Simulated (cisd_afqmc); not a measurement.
Input (AFQMC/CISD/cc-pV(T+d)Z; cisd_afqmc is a phaseless AFQMC code with CISD trial states that reads the integrals written by the unnamed code): A basis named .json is the Basis Set Exchange file of that set.

Unnamed-code input:
```python
import cisd_afqmc

open("ham.yaml", "w").write("""\
crystal:
  periodic: [false, false, false]
  atoms:
    - {symbol: Si, position_ang: [0.04159217, 0.10526442, -0.66875290]}
    - {symbol: F, position_ang: [-0.11198108, -0.17687976, 1.34161363]}
    - {symbol: H, position_ang: [0.61690392, -0.87282647, 0.56666528]}
    - {symbol: H, position_ang: [-1.41550771, -0.05640098, -0.88882777]}
    - {symbol: H, position_ang: [0.75034200, -0.46846055, -1.86598191]}
    - {symbol: H, position_ang: [0.47380118, 1.51590387, -0.52383763]}
basis:
  gaussian:
    orbitals: cc-pV_T+d_Z.json
magnetization: {spin_polarized: true, initial_magnetization: 1}
correlation: {method: ccsd, electrons: outside_noble_gas, hamiltonian_folder: ham}
""")
rep = cisd_afqmc.dft("ham.yaml")
e_ccsd = rep["correlation"]["coupled_cluster"]["energy"]["hartree"]
out = cisd_afqmc.run("ham", e_ccsd, trial="CISD", walkers=1000, populations=1, threads=12, dt=0.005, steps=40, early=24, settle=10, least=100,
    cut=5e-5, rank_cut=2e-4, target=0.0004, seconds=1000, seed=4, memory=62639, gpu=True)
```

Output:

```
orbitals 119, occupied [8, 7], factors 657 of 727, rank of the doubles 535 of 1672
E(HF) = -390.639088
E(CCSD) on the cut factors = -391.072103, shift to the whole factors -0.000012
Energy of the trial state on the determinant = -391.072098
  tau behind 7.2 of longer steps, mean of the populations' last blocks
   2.0  -391.08642
   4.0  -391.08568
   6.0  -391.08538
   8.0  -391.08673
  10.0  -391.08637
  12.0  -391.08745
  14.0  -391.08845
  16.0  -391.08542
  18.0  -391.08850
  20.0  -391.08743
  22.0  -391.08626
blocks 100 (0 outliers left out), error by blocks joined: 1: 0.00021, 2: 0.00024, 4: 0.00031, 8: 0.00034
E(AFQMC/CISD) = -391.08677 +/- 0.00034
```
